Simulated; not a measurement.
The cluster GeO4. Total charge 0; singlet. Geometry r2SCAN-D4/def2-SVP, basis def2-TZVP.

```xyz
5

Ge    0.325   -0.733   -1.308
O    -0.382    1.022    0.521
O    -0.048   -0.053    1.207
O    -0.919    0.508   -0.802
O     1.024   -0.744    0.382
```

```
run  HOMO (eV)  LUMO (eV)
  A     -10.51      -0.61
  B      -8.10      -2.61
  C      -6.80      -3.32
  D      -7.42      -3.03
  E      -6.46      -3.35
```

The structure holds 3 bonds between oxygen atoms, so isomers without such links may lie far lower. Another isomer (singlet) lies 0.71 eV lower at PBE0-D4/def2-TZVP; other spin states weren't run for this one.

Task: The runs used PBE, PBE0, r2SCAN, r2SCANh, ωB97M-V. Estimate which is which.

Result: A ωB97M-V (range-separated); B PBE0 (25 % exact exchange); C r2SCAN (0 % exact exchange); D r2SCANh (10 % exact exchange); E PBE (0 % exact exchange). Exact exchange lowers occupied and raises empty levels; among semilocal functionals meta-GGAs tend to open the gap a little, and such runs are hard to tell apart. The gap grows from 3.10 eV (PBE) to 9.90 eV (ωB97M-V). The restricted singlet is unstable towards broken spin symmetry in Hartree–Fock (as tested in another run); at ωB97M-V/def2-TZVP, PBE0-D4/def2-TZVP, r2SCAN-D4/def2-TZVP, r2SCANh-D4/def2-TZVP and others this wasn't settled.

Timing: 5 timed runs behind this (inputs of 5 atoms) needed 1.6 to 5.5 s of wall time each (median 2.8 s), on 4 threads of Arm Neoverse V1. Among them: PBE0-D4/def2-TZVP single point, 2.5 s; r2SCAN-D4/def2-TZVP single point, 2.8 s; r2SCANh-D4/def2-TZVP single point, 3.4 s; wB97M-V/def2-TZVP single point, 5.5 s. Each time covers all that its run computed. The hosts were shared with other jobs. The program was a development build.
